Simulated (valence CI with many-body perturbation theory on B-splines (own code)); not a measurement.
Level structure of Db²⁴⁺

Computed by valence CI with perturbative core correlation (CI+MBPT): three valence electrons over a frozen Dirac-Fock core [Xe] 4f14 5d10, a basis of 7 s, 7 p, 7 d, 7 f, 4 g, 2 h functions for each j, with the one-electron correlation potential Σ1 (screened to all orders), the two-electron term Σ2, the three-electron term Σ3, Breit, model QED; selected single and double excitations, second order for the rest, scaled by the run's own slope (own B-spline code, finite nucleus).

No measured levels were compared; by estimate terms of the open shell hold to a few per cent of their energy, and close levels can change places; configurations with another count of f electrons can be misplaced by thousands of cm⁻¹. Excitations out of the core, of the other parity, are not computed and may begin above about 134 eV (a cautious bound); beyond it only levels of the ground parity were kept, without lifetimes. The start configuration was taken from a lighter ion of the sequence.

Levels 136 to 180 of 198, with energies above the lowest level, (5f5/2 6s^2) J=5/2. "Leading %" is the weight of the configuration and term that name the level; weights of strongly mixed levels are sums over their largest components and can fall short. In the jj column 3d3/2^4 stands for four electrons in 3d with j = 3/2. Lifetimes count E1, E2, E3, M1 and M2 decay at the calculated energies, and are blank where another channel may lead or the interval is too uncertain; long ones can be off by a factor of two.

```
No.  Configuration  Term     J  E (cm⁻¹)  Leading %  Lifetime      g  Second component                 Leading jj
136         5f2 6p   2F°   5/2    815280         36   6.81 ps  1.056   29 % 5f2 6p 4D°   5f5/2 5f7/2 6p3/2 (99 %)
137         5f2 6p   4F°   9/2    815500         27   6.91 ps  1.144   22 % 5f2 6p 2G°   5f5/2 5f7/2 6p3/2 (98 %)
138         5f2 6p   2G°   9/2    818900         47   7.09 ps  1.102   32 % 5f2 6p 4G°   5f5/2 5f7/2 6p3/2 (97 %)
139         5f2 6p   2F°   5/2    819110         40   7.05 ps  1.026   11 % 5f2 6p 4D°   5f5/2 5f7/2 6p3/2 (92 %)
140         5f2 6p   4P°   3/2    820020         31   6.84 ps  1.518   30 % 5f2 6p 4S°       5f5/2^2 6p3/2 (60 %)
141         5f2 6p   2S°   1/2    824620         38   6.97 ps  1.519   23 % 5f2 6p 4P°   5f5/2 5f7/2 6p3/2 (97 %)
142         5f2 6p   2G°   7/2    825830         33   6.84 ps  1.043   28 % 5f2 6p 4F°   5f5/2 5f7/2 6p3/2 (96 %)
143         5f2 6p   2I°  13/2    828160         64   7.08 ps  1.072   18 % 5f2 6p 2K°   5f5/2 5f7/2 6p3/2 (95 %)
144         5f2 6p   2H°  11/2    828800         43   6.88 ps  1.092   26 % 5f2 6p 2I°   5f5/2 5f7/2 6p3/2 (88 %)
145         5f2 6p   4I°  15/2    831960         73   7.16 ps  1.163   26 % 5f2 6p 2K°   5f5/2 5f7/2 6p3/2 (64 %)
146         5f2 6p   4D°   7/2    836480         46   6.97 ps  1.201   17 % 5f2 6p 2G°   5f5/2 5f7/2 6p3/2 (94 %)
147         5f2 6p   2P°   3/2    837580         40   6.97 ps  1.214   29 % 5f2 6p 2D°   5f5/2 5f7/2 6p3/2 (66 %)
148         5f2 6p   2G°   9/2    845120         50   6.87 ps  1.084   19 % 5f2 6p 2H°       5f7/2^2 6p3/2 (51 %)
149         5f2 6p   2D°   5/2    845560         43   6.96 ps  1.131   17 % 5f2 6p 4P°   5f5/2 5f7/2 6p3/2 (90 %)
150         5f2 6p   4D°   5/2    846690         52   6.88 ps  1.382   28 % 5f2 6p 4P°   5f5/2 5f7/2 6p3/2 (94 %)
151         5f2 6p   2D°   3/2    850570         52   7.04 ps  1.076   16 % 5f2 6p 4P°   5f5/2 5f7/2 6p3/2 (88 %)
152         5f2 6p   2I°  13/2    850920         48   7.08 ps  1.119   39 % 5f2 6p 4H°       5f7/2^2 6p3/2 (92 %)
153         5f2 6p   2H°  11/2    854980         51   7.11 ps  1.134   32 % 5f2 6p 4G°       5f7/2^2 6p3/2 (94 %)
154         5f2 6p   2P°   1/2    856640         53   6.95 ps  1.052   18 % 5f2 6p 4P°   5f5/2 5f7/2 6p3/2 (69 %)
155         5f2 6p   2H°   9/2    857510         33   6.92 ps  1.111   32 % 5f2 6p 4F°       5f7/2^2 6p3/2 (66 %)
156         5f2 6p   2D°   5/2    858120         39   6.90 ps  1.098   31 % 5f2 6p 2F°       5f7/2^2 6p3/2 (92 %)
157         5f2 6p   2H°  11/2    860780         44   6.94 ps  1.106   22 % 5f2 6p 2I°       5f7/2^2 6p3/2 (87 %)
158         5f2 6p   2F°   7/2    863670         54   7.02 ps  1.139   17 % 5f2 6p 4D°       5f7/2^2 6p3/2 (95 %)
159         5f2 6p   2K°  15/2    865380         73   7.23 ps  1.100   26 % 5f2 6p 4I°       5f7/2^2 6p3/2 (64 %)
160         5f2 6p   2P°   1/2    877480         78   7.09 ps  0.769   12 % 5f2 6p 2S°       5f7/2^2 6p3/2 (68 %)
161         5f2 6p   2F°   7/2    879300         47   7.00 ps  1.244   43 % 5f2 6p 4D°       5f7/2^2 6p3/2 (97 %)
162         5f2 6p   2H°   9/2    879740         52   6.75 ps  1.016   28 % 5f2 6p 2G°       5f7/2^2 6p3/2 (81 %)
163         5f2 6p   2P°   3/2    887290         51   7.05 ps  1.234   31 % 5f2 6p 2D°       5f7/2^2 6p3/2 (85 %)
164         5f2 6p   2D°   5/2    889940         54   7.01 ps  1.251   26 % 5f2 6p 4P°       5f7/2^2 6p3/2 (96 %)
165         5f2 6p   2P°   3/2    927780         81   6.96 ps  1.319    6 % 5f2 6p 4P°       5f7/2^2 6p3/2 (92 %)
166         6s 6p2    4P   3/2    978220         89    367 ps  1.646     8 % 6s 6p2 2D      6s 6p1/2 6p3/2 (99 %)
167         6s 6p2    2D   5/2   1004300         61    213 ps  1.351    38 % 6s 6p2 4P      6s 6p1/2 6p3/2 (98 %)
168         6s 6p2    2D   3/2   1031600         61   6.00 ps  1.009    35 % 6s 6p2 2P      6s 6p1/2 6p3/2 (97 %)
169         6s 6p2    2P   1/2   1031900         69   3.87 ps  1.269    29 % 6s 6p2 4P      6s 6p1/2 6p3/2 (98 %)
170         5f 6p2   2G°   7/2   1042300         53   7.08 ps  0.938   41 % 5f 6p2 4G°   5f5/2 6p1/2 6p3/2 (98 %)
171         5f 6p2   4G°   5/2   1042800         47   5.66 ps  0.915   30 % 5f 6p2 2D°   5f5/2 6p1/2 6p3/2 (99 %)
172         5f 6p2   4F°   3/2   1052200         60   5.54 ps  0.641   21 % 5f 6p2 4D°  5f5/2 6p1/2 6p3/2 (100 %)
173         5f 6p2   2F°   5/2   1058000         61   8.36 ps  0.963   16 % 5f 6p2 4F°   5f5/2 6p1/2 6p3/2 (96 %)
174         5f 6p2   2H°   9/2   1058300         53   8.58 ps  1.014   23 % 5f 6p2 2G°   5f5/2 6p1/2 6p3/2 (94 %)
175         5f 6p2   2F°   7/2   1063800         33   6.66 ps  1.109   20 % 5f 6p2 2G°   5f5/2 6p1/2 6p3/2 (92 %)
176         5f 6p2   2D°   3/2   1067600         55   8.03 ps  0.857   19 % 5f 6p2 4D°   5f5/2 6p1/2 6p3/2 (97 %)
177         5f 6p2   2P°   1/2   1074500         60   7.82 ps  0.413   38 % 5f 6p2 4D°   5f5/2 6p1/2 6p3/2 (96 %)
178         5f 6p2   4D°   7/2   1092200         43            1.163   36 % 5f 6p2 2G°   5f7/2 6p1/2 6p3/2 (93 %)
179         5f 6p2   2D°   5/2   1093500         49            1.215   34 % 5f 6p2 4D°   5f7/2 6p1/2 6p3/2 (98 %)
180         5f 6p2   4F°   9/2   1093700         42            1.228   40 % 5f 6p2 4G°   5f7/2 6p1/2 6p3/2 (99 %)
```

Where two levels of one J and parity lie close, their mixing, g and order are uncertain.

The run behind this needed 1.8 min (wall time) on one thread of Intel Xeon at 2.3 GHz. The host was shared, so the time is rough.
